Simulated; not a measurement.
The numbers below are computed, except where a source is named.
Species: Kr III. Configuration: [Ar] 3d10 4s2 4p4. Level of theory: Dirac Kohn-Sham, PBE, spin-unpolarised, spherical densities, point nucleus; open shells are shared between the two j in proportion to 2j + 1; speed of light set to 274.072 atomic units (2 times the physical value, a model run) (a radial shooting solver on a logarithmic mesh with Libxc functionals).

Unscreened Slater integrals over Kohn-Sham orbitals (cm^-1). Large and small components are both included.

integral,value
"F0(4p3/2,4p3/2)",113340
"F2(4p3/2,4p3/2)",59769
"F0(4p3/2,4p1/2)",113580
"G2(4p3/2,4p1/2)",59890
"F0(4p3/2,4s1/2)",120670
"G1(4p3/2,4s1/2)",81257
"F0(4p3/2,3d5/2)",147180
"F2(4p3/2,3d5/2)",31163
"G1(4p3/2,3d5/2)",10306
"G3(4p3/2,3d5/2)",9608.6
"F0(4p1/2,4p1/2)",113830
"F0(4p1/2,4s1/2)",120980
"G1(4p1/2,4s1/2)",81629
"F0(4p1/2,3d5/2)",147770
"G3(4p1/2,3d5/2)",9704.4
"F0(4s1/2,4s1/2)",129880
"F0(4s1/2,3d5/2)",165640
"G2(4s1/2,3d5/2)",13726
"F0(3d5/2,3d5/2)",363270
"F2(3d5/2,3d5/2)",174900
"F4(3d5/2,3d5/2)",110240

Run time: the calculation behind this took 0.11 s (wall time) on one thread (processor not recorded).
